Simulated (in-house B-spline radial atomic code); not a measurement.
Radial electron density of U III (U2+), [Rn] 5f4. Method: scalar-relativistic (X2C) LDA exchange-only, spin-polarised, spherical fractional occupations, Fermi nucleus of rms radius 5.8571 fm. Calculated with a B-spline radial code for spherical atoms.

One-electron X2C: radii and densities carry no picture-change correction, so inner-shell <1/r> comes out high (for 1s by about 2 % at Z = 33, 5 % at 54, 10 % at 75, 30 % at 118) and <r> low.

Columns: r (bohr), 4πr²n(r) (electrons per bohr), bar.

```
0.000217     6.28 ##
0.000271    8.308 ##
0.000337    10.85 ###
 0.00042    14.11 ###
0.000522    18.18 ####
 0.00065    23.34 ######
 0.00081    29.78 #######
 0.00101    37.75 #########
 0.00126    47.42 ############
 0.00156    58.47 ##############
 0.00195    71.79 #################
 0.00242    86.11 #####################
 0.00302    101.6 #########################
 0.00376    116.6 ############################
 0.00468    129.7 ################################
 0.00582    138.8 ##################################
 0.00725    142.2 ###################################
 0.00903    138.8 ##################################
  0.0112    130.2 ################################
   0.014    120.2 #############################
  0.0174      116 ############################
  0.0217    124.3 ##############################
   0.027    145.4 ###################################
  0.0336    169.9 #########################################
  0.0419    180.9 ############################################
  0.0521    168.8 #########################################
  0.0649      147 ####################################
  0.0808    143.7 ###################################
   0.101    164.4 ########################################
   0.125    172.1 ##########################################
   0.156    141.2 ##################################
   0.194    108.1 ##########################
   0.242    113.3 ############################
   0.301    124.3 ##############################
   0.375    97.25 ########################
   0.467    57.64 ##############
   0.581    41.42 ##########
   0.724     36.8 #########
   0.901    26.96 #######
    1.12    17.05 ####
     1.4    11.68 ###
    1.74    8.101 ##
    2.16    4.512 #
     2.7    1.765 
    3.36   0.4947 
    4.18   0.1008 
     5.2  0.01597 
    6.48 0.001919
```

On this grid the curve has 4 maxima, near 0.00725, 0.0419, 0.125, 0.301 bohr.

The 6p down radial function P(r) = rR(r), positive near the nucleus:

| r (bohr) | P |
| --- | --- |
| 0.00042 | 0.0009911 |
| 0.00065 | 0.001767 |
| 0.00101 | 0.003215 |
| 0.00156 | 0.005888 |
| 0.00242 | 0.01096 |
| 0.00376 | 0.02046 |
| 0.00582 | 0.03745 |
| 0.00903 | 0.06615 |
| 0.014 | 0.1079 |
| 0.0217 | 0.1516 |
| 0.0336 | 0.156 |
| 0.0521 | 0.05411 |
| 0.0808 | -0.1461 |
| 0.125 | -0.1956 |
| 0.194 | 0.1289 |
| 0.301 | 0.273 |
| 0.467 | -0.2619 |
| 0.724 | -0.3438 |
| 1.12 | 0.4902 |
| 1.74 | 0.857 |
| 2.7 | 0.4486 |
| 4.18 | 0.08723 |
| 6.48 | 0.004525 |

Run time: the calculation behind this took 0.3 s of wall time on one thread (processor not recorded).
